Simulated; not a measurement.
Question: Excited configurations of Po III: one electron is placed in a higher orbital outside [Hg] 6p1. The ground configuration is [Hg] 6p2. All-electron calculation, Dirac Kohn-Sham, LDA (Slater exchange, Perdew-Wang correlation), spin-unpolarised, spherical densities, finite nucleus; open shells fill j = l - 1/2 first; Fermi nuclear charge, rms radius 5.5628 fm. Program: a radial shooting solver on a logarithmic mesh with Libxc functionals. Excitation = E - E(ground); binding = E(ion) - E, where the ion is the core of charge +3; n* = 3/sqrt(2 binding) in atomic units, and the quantum defect is n - n*.

| outer orbital | excitation (eV) | binding (eV) | n* | quantum defect | eigenvalue (eV) | <r> (bohr) |
|---|---|---|---|---|---|---|
| 6d3/2 | 14.221 | 13.747 | 2.984 | 3.016 | -10.951 | 3.713 |
| 6f5/2 | 21.784 | 6.185 | 4.450 | 1.550 | -5.030 | 8.004 |
| 7s1/2 | 13.398 | 14.570 | 2.899 | 4.101 | -12.360 | 4.389 |
| 7p1/2 | 16.134 | 11.834 | 3.217 | 3.783 | -9.991 | 5.089 |
| 7d3/2 | 20.300 | 7.668 | 3.996 | 3.004 | -6.445 | 7.344 |
| 7f5/2 | 23.710 | 4.258 | 5.362 | 1.638 | -3.584 | 12.72 |

Estimate the row for 5f5/2.

Answer: excitation (eV) 18.751; binding (eV) 9.217; n* 3.645; quantum defect 1.355; eigenvalue (eV) -6.753; <r> (bohr) 4.249. The Delta-SCF ionisation energy is 27.968 eV (NIST Atomic Spectra Database: 27 eV, semi-empirical). Self-interaction in the functional shifts the binding energies and quantum defects, so they are the method's values and not measured ones. Spin polarisation and multiplet splitting are left out, so open shells lie too high by an amount that depends on their filling.

Beside tabulated values, note that spin-unpolarised runs miss the spin-polarisation part of the exchange energy of open shells.

Time and hardware: 9 timed runs behind this needed 0.16 to 0.19 s of wall time each (median 0.18 s), on one thread (processor not recorded).
